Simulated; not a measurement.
Charge is removed step by step from the 2s1/2 level of neutral tennessine, starting from [Rn] 5f14 6d10 7s2 7p5. Method: Dirac Kohn-Sham, PBE, spin-unpolarised, spherical densities, finite nucleus; open shells are shared between the two j in proportion to 2j + 1; Fermi nuclear charge, rms radius 6.13 fm (estimated from 0.836 A^(1/3) + 0.57 fm); computed with a radial shooting solver on a logarithmic mesh with Libxc functionals.

removed (e),E - E(0) (eV),eigenvalue (eV),E minus straight line (eV)
0,0.000,-44940,0.000
0.125,5621.4,-45002,-26.983
0.25,11250.5,-45064,-46.271
0.375,16887.3,-45125,-57.855
0.5,22532,-45187,-61.729
0.625,28184,-45249,-57.887
0.75,33844,-45310,-46.322
0.875,39512,-45372,-27.028
1,45187,-45434,0.000

Removing the whole electron costs 45187 eV by Delta-SCF, against 44940 eV from minus the eigenvalue at the starting occupation. Slater's transition state (half an electron removed) gives 45187 eV. Integrating minus the eigenvalue over the occupation (Janak's theorem) gives 45187 eV. The mean slope of the eigenvalue, de/dn, is 494 eV per electron.

Time and hardware: 9 timed runs behind this took 0.22 to 0.23 s of wall time each (median 0.22 s), on one thread (processor not recorded).
